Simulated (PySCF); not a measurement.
Run record for `[F][Ge@@H]([O]CC)[PH2]`: PBE0/cc-pVDZ, energy threshold 1e-06 Eh, full TDDFT, 12 singlets.

Method: TDDFT PBE0/cc-pVDZ, vertical, gas phase, core orbitals frozen in the response (PySCF 2.14.0, density-fitted response routines). Geometry: GFN2-xTB. A driver script takes a list of jobs; this job's settings line and coordinates (Å) are shown.

Command:
```bash
OMP_NUM_THREADS=1 python probes_run.py task.json out
```

Input:
```
{"job": {"kind": "uv", "xc": "PBE0", "basis": "cc-pVDZ", "nstates": 12, "ntriplets": 0, "tda": false, "scf": {"conv": 1e-06}}, "charge": 0, "multiplicity": 1}
C     -1.758032    -0.707232    -0.561188
C     -1.000873    -0.760361     0.755564
O     -0.419017     0.481573     1.092236
Ge     0.934087     1.247508     0.288443
F      0.258990     2.178863    -1.083975
P      2.307355    -0.340850    -0.699100
H     -2.517921     0.068289    -0.517080
H     -1.070204    -0.467052    -1.371309
H     -2.229077    -1.666048    -0.761053
H     -0.223981    -1.537186     0.702694
H     -1.680167    -1.007829     1.578907
H      1.164300     2.384560     1.259241
H      3.064681    -0.496232     0.460611
H      3.169183     0.621525    -1.210961
```

Output:
```
final grid: 113168 points
cycle   1  E = -2673.6494165780  dE = -9.779e-02  |g| = 9.055e-01  |ddm| = 6.383e+00
cycle   2  E = -2673.2900914368  dE =  3.593e-01  |g| = 1.648e+00  |ddm| = 3.836e+00
cycle   3  E = -2673.8080060546  dE = -5.179e-01  |g| = 1.060e-01  |ddm| = 2.437e+00
cycle   4  E = -2673.8098611899  dE = -1.855e-03  |g| = 6.460e-02  |ddm| = 2.891e-01
cycle   5  E = -2673.8107621878  dE = -9.010e-04  |g| = 2.084e-02  |ddm| = 1.189e-01
cycle   6  E = -2673.8108376184  dE = -7.543e-05  |g| = 4.046e-03  |ddm| = 3.127e-02
cycle   7  E = -2673.8108414385  dE = -3.820e-06  |g| = 4.808e-04  |ddm| = 7.139e-03
cycle   8  E = -2673.8108415108  dE = -7.236e-08  |g| = 1.701e-04  |ddm| = 1.309e-03
converged SCF energy = -2673.8108415108

Static polarisability (au): isotropic 74.596, principal 62.584 76.325 84.880

Singlet excitations
state   eV       nm        f      main configurations
  1   6.3933    193.9   0.02715   H->L 0.55, H-1->L 0.40
  2   6.5982    187.9   0.02305   H->L+1 0.59, H-1->L 0.24, H-1->L+1 0.09
  3   6.8231    181.7   0.10349   H->L+1 0.28, H-2->L 0.25, H->L 0.25
  4   7.0770    175.2   0.06594   H-1->L+1 0.80
  5   7.1369    173.7   0.16659   H-2->L 0.65
  6   7.5635    163.9   0.01129   H-2->L+1 0.80, H->L+2 0.11
  7   7.6121    162.9   0.00649   H->L+2 0.68, H-2->L+1 0.13, H->L+4 0.11
  8   7.7644    159.7   0.01801   H->L+3 0.76
  9   7.8284    158.4   0.01738   H->L+4 0.45, H-1->L+2 0.23, H-1->L+4 0.10
 10   7.9578    155.8   0.10085   H-3->L 0.83
 11   8.0683    153.7   0.03756   H-1->L+2 0.40, H->L+4 0.22, H-1->L+4 0.14
 12   8.1802    151.6   0.00084   H-1->L+3 0.48, H-1->L+4 0.16, H-1->L+2 0.15
```

H and L stand for HOMO and LUMO; the number after each pair is its weight.

Give S1 in cm⁻¹ and kJ/mol.

6.3933 eV × 8065.54 = 51565 cm⁻¹; × 96.485 = 616.9 kJ/mol.

How does the lowest singlet excitation compare with the HOMO–LUMO gap?

HOMO -7.87 eV and LUMO -0.45 eV give a gap of 7.42 eV; S1 at 6.39 eV lies 1.03 eV below it.

In short: SCF converged in 8 cycles with 141 basis and 917 fitting functions; HOMO -7.87 eV, LUMO -0.45 eV; lowest singlet 6.39 eV; mean polarisability 74.6 au.

 Relativistic effects, spin–orbit coupling among them, are left out although an element past zinc is present.

How long does this job take on one thread, Arm Neoverse V1 (aarch64), no GPU, shared host with 32 logical CPUs at a one-minute load of 15? And the peak memory of the process?

About 27 s (density and orbital grids were written too), with 0.75 GiB resident at the peak, the Python interpreter and its libraries included.

Conformer computed: `[CH3:1][CH2:2][O:3][Ge@H:4]([F:5])[PH2:6]`: C1–C2–O3–Ge4 -70°, C2–O3–Ge4–F5 86°, H–P6–Ge4–O3 -88°, H–P6–Ge4–O3 179°.

One conformer stands for the species.
